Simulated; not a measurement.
Values are calculated unless marked as measured or tabulated.
Task: The fermium ion Fm+, configuration [Rn] 5f11 6d1 7s1 (not the ground configuration). Code: a radial shooting solver on a logarithmic mesh with Libxc functionals. Model: Dirac Kohn-Sham, BLYP, spin-unpolarised, spherical densities, point nucleus; open shells fill j = l - 1/2 first.

Spin-orbit splittings of the eigenvalues, e(l+1/2) - e(l-1/2), with zeta = 2 splitting/(2l+1) and mean radii in bohr:

| shell | occ. | splitting (eV) | zeta (eV) | <r> j=l-1/2 | <r> j=l+1/2 |
|---|---|---|---|---|---|
| 2p | 6 | 5858 | 3905 | 0.03948 | 0.05089 |
| 3p | 6 | 1379 | 919.5 | 0.1208 | 0.1412 |
| 3d | 10 | 264.4 | 105.8 | 0.1211 | 0.1270 |
| 4p | 6 | 374.5 | 249.6 | 0.2759 | 0.3148 |
| 4d | 10 | 66.32 | 26.53 | 0.3084 | 0.3195 |
| 4f | 14 | 18.42 | 5.263 | 0.3022 | 0.3075 |
| 5p | 6 | 97.16 | 64.77 | 0.5838 | 0.6653 |
| 5d | 10 | ? | ? | 0.7269 | 0.7546 |
| 5f | 11 | 2.056 | 0.5874 | 1.064 | 1.101 |
| 6p | 6 | 15.32 | 10.21 | 1.383 | 1.658 |
| 6d | 1 | 0.7506 | 0.3003 | 2.692 | 2.887 |

Estimate the 5d splitting.

Result: 14.36 eV (zeta = 5.746 eV).

Time and hardware: the run behind this took 0.33 s of wall time on one thread (processor not recorded).
